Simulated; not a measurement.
Results of a calculation; reference values are marked as such.
Ionisation of Sg, [Rn] 5f14 6d4 7s2, to Sg+, [Rn] 5f14 6d3 7s2, under several functionals. Scalar-relativistic Kohn-Sham, spin-polarised, spherical densities, point nucleus; open shells are filled with parallel spins first (spin-orbit coupling, left out, can overturn this in heavy ions); a radial shooting solver on a logarithmic mesh with Libxc functionals.

functional         E(Sg) (hartree)  Exc (hartree)  IE (eV)  -e(HOMO) (eV)  <r> HOMO (bohr)  IE error (eV)
SOGGA                  -40524.2311      -605.4197    8.284          4.316            2.322         +0.484
Wu-Cohen GGA           -40531.8953      -612.9538    8.350          4.373            2.323         +0.550
exchange-only B88      -40530.0015      -610.9266    7.590          3.723            2.357         -0.210
PBEsol                 -40525.1017      -606.2935    8.363          4.388            2.322         +0.563

NIST Atomic Spectra Database: 7.8 eV (semi-empirical). Closest: exchange-only B88. The Delta-SCF values span 0.77 eV, the total energies 7.66 hartree. The highest occupied level is 6d. Open shells are spherical and high-spin; term and fine-structure splittings are not resolved. Spin-orbit splitting is averaged out at the scalar-relativistic level.

Cost: 8 timed runs behind this took 0.53 to 0.57 s of wall time each (median 0.56 s), on one thread (processor not recorded).
